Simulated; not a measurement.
C2H7NSn can be A, `C[CH2][Sn][NH2]`, or B, `N=C[CH2][SnH3]`.

Isolated molecules relaxed with PBE0-D4/def2-TZVP; ΔE leaves out vibrations. CBS: MP2 limit from def2 TZ/QZ plus the TZ coupled-cluster correction, frozen cores. DFT in def2-TZVPP. B3LYP here is the variant with VWN-RPA as its local correlation; programs differ in this. Elements past krypton have def2 core potentials. For Sn outer-core shells are correlated without core-valence functions, which leaves a few kJ/mol of doubt a bond. One conformer a species, not always the lowest.

Q: Which isomer does CCSD(T)/CBS put lower? Give the gap. (Best estimate.)

A: Computed: A, by 37.5 kcal/mol.

Q: Give E(B) − E(A) in kcal/mol with B2PLYP, B3LYP-D4, CCSD(T)/def2-TZVPP, HF/def2-TZVPP, r2SCAN-D4, PBE0-D4, PBE-D4. (An estimate is asked.)

A: The calculation gave: B2PLYP 37.9, B3LYP-D4 38.5, CCSD(T)/def2-TZVPP 34.1, HF/def2-TZVPP 30.7, r2SCAN-D4 36.3, PBE0-D4 36.6, PBE-D4 37.8. None reverses the order clearly.

Largest T1 diagnostic: 0.015.

From PBE to PBE0 (25 % exact exchange), in def2-TZVPP and without D4, E(B) − E(A) moves by −1.1 kcal/mol. In def2-TZVPP, CCSD(T) changes the Hartree–Fock value by +3.4 kcal/mol (the triples alone add −0.3 kcal/mol) and MP2 changes it by +8.0 kcal/mol.

Wall times of runs on species here (11 atoms): PBE-D4/def2-TZVPP single point (2 runs), 2.3 to 2.5 s each; B3LYP-D4/def2-TZVPP single point (2 runs), 4.2 to 4.3 s each; PBE0-D4/def2-TZVP relaxation (2 runs), 25 to 58 s each; CCSD(T)/def2-TZVPP single point (2 runs), 2.7 to 3 min each. They ran on 4 threads of Arm Neoverse V1 or Arm Neoverse V2. The hosts were shared, and the program was a development build.
